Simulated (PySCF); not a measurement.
C₂H₉BFN, neutral, multiplicity 1. Atoms are numbered in the order given.

```xyz
14

B      0.0988    -0.1444     0.0000
F      1.4789     0.1535     0.0000
C     -0.4004    -0.8215     1.3736
H     -1.4981    -0.9344     1.4380
H      0.0231    -1.8370     1.4578
H     -0.0661    -0.2676     2.2709
C     -0.4004    -0.8215    -1.3736
H      0.0231    -1.8370    -1.4578
H     -1.4981    -0.9344    -1.4380
H     -0.0661    -0.2676    -2.2709
N     -0.5544     1.4269     0.0000
H     -1.5761     1.4226     0.0000
H     -0.2303     1.9324     0.8283
H     -0.2303     1.9324    -0.8283
```

Geometry optimised at B3LYP-D3(BJ)/def2-SVP.

The numbers are results of PBE/def2-TZVP in PySCF, not measurements.

ESP charges are fitted to the potential on shells at 1.4 to 2.0 van der Waals radii. Atomic charges (e):

```tsv
atom	ESP fit	meta-Löwdin	Löwdin	IAO	Mulliken
B1	1.10	0.28	-1.11	0.37	0.18
F2	-0.49	-0.39	0.20	-0.41	-0.31
C3	-0.83	-0.48	-0.30	-0.59	-0.45
H4	0.14	0.10	0.13	0.13	0.10
H5	0.16	0.12	0.15	0.15	0.12
H6	0.14	0.10	0.13	0.12	0.09
C7	-0.83	-0.48	-0.30	-0.59	-0.45
H8	0.16	0.12	0.15	0.15	0.12
H9	0.14	0.10	0.13	0.13	0.10
H10	0.14	0.10	0.13	0.12	0.09
N11	-0.92	-0.34	0.12	-0.46	-0.41
H12	0.37	0.26	0.19	0.29	0.26
H13	0.37	0.26	0.19	0.29	0.27
H14	0.37	0.26	0.19	0.29	0.27
```

Task: Give the Mayer and Wiberg (Löwdin basis) orders of the bonds. (Estimate from the structure and the level; the computed values follow.)

Result: 
| bond | Mayer | Wiberg |
|---|---|---|
| B1–F2 | 1.15 | 1.83 |
| B1–C3 | 1.01 | 1.25 |
| C3–H4 | 0.94 | 0.88 |
| C3–H5 | 0.96 | 0.87 |
| C3–H6 | 0.95 | 0.88 |
| B1–C7 | 1.01 | 1.25 |
| C7–H8 | 0.96 | 0.87 |
| C7–H9 | 0.94 | 0.88 |
| C7–H10 | 0.95 | 0.88 |
| B1–N11 | 0.57 | 0.96 |
| N11–H12 | 0.92 | 0.92 |
| N11–H13 | 0.91 | 0.91 |
| N11–H14 | 0.91 | 0.91 |
